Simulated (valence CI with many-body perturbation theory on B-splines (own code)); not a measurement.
# Sensitivity of CI+MBPT for Lr82+

Computed by valence CI with perturbative core correlation (CI+MBPT): three valence electrons over a frozen Dirac-Fock core [Ar], radial functions for each j: 6 s, 6 p, 5 d, 5 f, 1 g, with the one-electron correlation potential Σ1 (screened to all orders), the two-electron term Σ2, the three-electron term Σ3, Breit, model QED; selected single and double excitations, second order for the rest, scaled by the run's own slope (own B-spline code, finite nucleus).

No measured spectrum was set against this ion. As an estimate, large intervals hold to a few tenths of a per cent, small ones and those within an open d or f shell to about a per cent. The list stops below the first excitations out of the core. Only levels of the ground parity were solved; by the run's estimate the other parity begins above the list, which can be wrong where configurations are misplaced.

The reference run has the lowest level (3d3/2^3) J=3/2 and an ionisation energy of 11684.4 eV. Its largest variational space holds 1990 state functions.

Levels are named by their leading jj configuration (3d3/2^4 stands for four electrons in 3d with j = 3/2), which in mixed levels can hold well under half, so a name can repeat and another be missing.

Changed runs:
A. natural orbitals for correlation on → off
B. Breit term on → off
C. three-electron term on → off
D. start configuration 3d3 → 3s3 (bad on purpose)

Excitation energies of the reference run in cm⁻¹, and shifts in cm⁻¹:

| Level | Reference | A | B | C |
| --- | --- | --- | --- | --- |
| (3d3/2^2 3d5/2) J=5/2 | 2694180 | -1278 | +54148 | -66 |
| (3d3/2^2 3d5/2) J=3/2 | 2767140 | -809 | +46716 | -1022 |
| (3d3/2^2 3d5/2) J=9/2 | 2789560 | -1045 | +93068 | +80 |
| (3d3/2^2 3d5/2) J=7/2 | 2810950 | -866 | +80124 | -45 |
| (3d3/2^2 3d5/2) J=1/2 | 2832480 | -399 | +52757 | -1354 |
| Ionisation energy (eV) | 11684.4 | -0.42 | +16.8 | -0.066 |

Run D: It gave no result: a shell was given more electrons than it holds. The program said: "a valence shell holds more than 4l+2 electrons".

Time and hardware: 3 of the runs behind this needed 14 s of wall time each, on one thread of Arm Neoverse V2. The hosts were shared, so the times are rough.
